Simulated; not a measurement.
```yaml
crystal:
  periodic: [false, false, false]
  atoms:
    - {symbol: Ru, position_ang: [0.002539, -0.000101, 0.000015]}
    - {symbol: C, position_ang: [0.052770, 1.380468, 2.107626]}
    - {symbol: Si, position_ang: [0.127893, 3.239962, 2.241945]}
    - {symbol: C, position_ang: [-1.122671, 0.564957, 1.929994]}
    - {symbol: C, position_ang: [-0.753014, -0.833844, 1.903679]}
    - {symbol: C, position_ang: [0.681455, -0.890753, 1.905009]}
    - {symbol: C, position_ang: [1.160877, 0.474714, 1.932080]}
    - {symbol: H, position_ang: [1.379925, 3.753223, 1.579191]}
    - {symbol: H, position_ang: [0.148242, 3.709829, 3.675388]}
    - {symbol: H, position_ang: [-1.078809, 3.853024, 1.581253]}
    - {symbol: H, position_ang: [-2.157326, 0.935052, 1.942842]}
    - {symbol: H, position_ang: [-1.448798, -1.682358, 1.923293]}
    - {symbol: H, position_ang: [1.308241, -1.791350, 1.926613]}
    - {symbol: H, position_ang: [2.221508, 0.761754, 1.947889]}
    - {symbol: C, position_ang: [-0.056246, -1.380327, -2.107610]}
    - {symbol: Si, position_ang: [-0.139293, -3.239469, -2.241995]}
    - {symbol: C, position_ang: [-1.158863, -0.467953, -1.934800]}
    - {symbol: C, position_ang: [-0.671881, 0.894429, -1.906545]}
    - {symbol: C, position_ang: [0.762239, 0.829362, -1.902085]}
    - {symbol: C, position_ang: [1.124098, -0.571874, -1.927233]}
    - {symbol: H, position_ang: [1.053979, -3.859016, -1.561804]}
    - {symbol: H, position_ang: [-0.138803, -3.710230, -3.675310]}
    - {symbol: H, position_ang: [-1.403840, -3.745125, -1.598930]}
    - {symbol: H, position_ang: [-2.221135, -0.748923, -1.951956]}
    - {symbol: H, position_ang: [-1.293024, 1.798953, -1.928863]}
    - {symbol: H, position_ang: [1.463315, 1.673480, -1.920969]}
    - {symbol: H, position_ang: [2.156610, -0.947864, -1.938739]}
basis:
  gaussian: {orbitals: def2-TZVP, initial_orbitals: start.molden}
magnetization: {spin_polarized: true, initial_magnetization: 2}
hamiltonian: {xc: pbe0, dispersion: d4}
scf: {omitted_lower_state_checks: [starts]}
output: {orbitals: {seedname: orbitals}}
```

The file start.molden holds the orbitals of an earlier run on this structure, at another level or in another basis.

```sh
$ dft run in.yaml --threads 4 --pin off --events-out ev --progress --plain --max-ram 6963MiB
```

Q: Does this run fit into the memory that it is given?

A: No. It has 508 basis functions, and the program plans for 9 GiB where 7 GiB are given.

Time and hardware: the PBE0-D4/def2-TZVP single point behind this (27 atoms in its input) lasted 15 s of wall time on 4 threads of Arm Neoverse V1. The host was shared with other jobs. The program was a development build.
